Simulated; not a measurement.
Mo2(O2CCF3)4 (Mo2C8O8F12), relaxed as a singlet with RKS PBE-D4/def2-SVP, starting from the GFN2-xTB geometry. Force threshold 0.03 eV/Å.

In the def2 sets Mo takes a core potential; there is no spin–orbit coupling. Single mean-field runs in def2-SVP are fitted with def2-universal-jkfit. The restricted singlet is unstable towards broken spin symmetry in Hartree–Fock (as tested in another run); at PBE-D4/def2-SVP this wasn't settled.

Start:

```xyz
30

Mo    0.987   -0.677    0.022
Mo   -0.948    0.730    0.000
O     0.991   -0.492    1.976
C     0.112    0.193    2.550
C     0.138    0.257    4.100
F    -0.618   -0.713    4.624
F     1.372    0.103    4.570
F    -0.334    1.418    4.544
O    -0.802    0.811    1.955
O     2.066    0.953   -0.148
C     1.514    2.077   -0.209
C     2.423    3.324   -0.369
F     1.864    4.401    0.173
F     3.606    3.134    0.209
F     2.642    3.588   -1.660
O     0.274    2.257   -0.168
O     0.826   -0.779   -1.932
C    -0.101   -0.180   -2.526
C    -0.199   -0.341   -4.066
F     1.000   -0.528   -4.608
F    -0.749    0.731   -4.629
F    -0.955   -1.396   -4.382
O    -0.966    0.524   -1.953
O    -0.235   -2.206    0.183
C    -1.476   -2.026    0.220
C    -2.388   -3.276    0.323
F    -1.766   -4.278    0.937
F    -3.502   -3.003    0.997
F    -2.746   -3.704   -0.891
O    -2.028   -0.902    0.162
```

| step | energy (eV) | largest force component (eV/Å) | SCF passes |
| --- | --- | --- | --- |
| 1 | -60898.4794 | 3.658 | 23 |
| 2 | -60900.2507 | 0.525 | 27 |
| 3 | -60900.3408 | 0.437 | 23 |
| 4 | -60900.3472 | 0.177 | 24 |
| 5 | -60900.3501 | 0.011 | 24 |

Force components are those of the run's own axes.

End:

```xyz
30

Mo    0.8731   -0.5955    0.0289
Mo   -0.8345    0.6461    0.0097
O     1.0127   -0.4853    2.1073
C     0.1287    0.2177    2.7001
C     0.1459    0.2695    4.2376
F    -0.6291   -0.7273    4.7188
F     1.3916    0.1072    4.7052
F    -0.3395    1.4394    4.6780
O    -0.8033    0.8359    2.0864
O     2.1506    1.0440   -0.1440
C     1.5976    2.1921   -0.2033
C     2.4973    3.4254   -0.3945
F     1.9283    4.5155    0.1397
F     3.6953    3.2315    0.1758
F     2.6782    3.6370   -1.7165
O     0.3342    2.3647   -0.1650
O     0.8382   -0.7904   -2.0476
C    -0.0961   -0.1755   -2.6611
C    -0.2036   -0.3479   -4.1862
F     1.0070   -0.5446   -4.7280
F    -0.7657    0.7321   -4.7475
F    -0.9756   -1.4240   -4.4528
O    -0.9778    0.5303   -2.0682
O    -0.2960   -2.3144    0.2059
C    -1.5590   -2.1415    0.2489
C    -2.4660   -3.3824    0.3175
F    -1.8366   -4.3983    0.9245
F    -3.5967   -3.1056    0.9836
F    -2.7873   -3.7620   -0.9384
O    -2.1118   -0.9936    0.1853
```

By distances, no bond broke or formed. The bond that changes most is Mo1–Mo2, from 2.39 to 2.11 Å (atoms count from 1).

No frequencies were taken in this run, so the end may be a saddle point.

Run time 30 s (2 threads of AMD EPYC 7R13 on a shared host and a share (18 GiB) of an NVIDIA H100 80GB HBM3).
